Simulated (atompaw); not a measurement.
## PBE PAW (atompaw) dataset for barium (Ba), scalar-relativistic all-electron reference.

atompaw 4.2.0.5 input, output lines left out:

```
Ba 56
GGA-PBE scalarrelativistic loggrid 2001 logderivrange -5 5 251
6 6 5 0 0 0
6 0 1
6 1 0
5 2 0
0 0 0
c
c
c
c
v
v
c
c
c
v
v
c
c
v
2
3.00 2.85 2.00 2.70
n
n
y
0.05
n
custom rrkj vanderbiltortho gaussian
3 0.5 troulliermartins
2.55
0.75
3.00
3.00
2.50
3.00
```

All-electron outer shells of the reference configuration (PBE, scalar-relativistic, ld1.x):

```
shell  level (eV)  outermost node (bohr)  outermost maximum (bohr)
   4d      -95.40                   0.32                      0.70
   5s      -39.34                   0.80                      1.47
   5p      -24.36                   0.86                      1.67
   6s       -7.58                   1.95                      3.86
   5d       -7.07                   1.00                      2.40
   6p       -4.99                   2.32                      4.83
```

Is a potential produced?

No. atompaw 4.2.0.5 stopped with "atompaw: The overlap operator has at least one negative eigenvalue!": the overlap operator built from these waves and projectors is not positive definite.

Timing: the atompaw run behind this lasted 2.1 s of wall time on one thread (processor not recorded).
